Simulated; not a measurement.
Input:

Input:
```yaml
crystal:
  periodic: [false, false, false]
  atoms:
    - {symbol: B, position_ang: [-0.63997598, -0.46592118, -0.04260013]}
    - {symbol: Br, position_ang: [-0.74773772, 1.20691781, -0.91323489]}
    - {symbol: Br, position_ang: [0.83916286, -1.14035765, 0.91932062]}
basis:
  gaussian:
    orbitals: def2-TZVP
magnetization: {spin_polarized: true, initial_magnetization: 1}
correlation: {method: mp2, electrons: outside_noble_gas}
relax: {f_tol: 0.003, max_steps: 100}
```

Question: Predict the final energy.

Answer: -5169.92316 Eh (MP2/def2-TZVP). The basis has 127 functions.
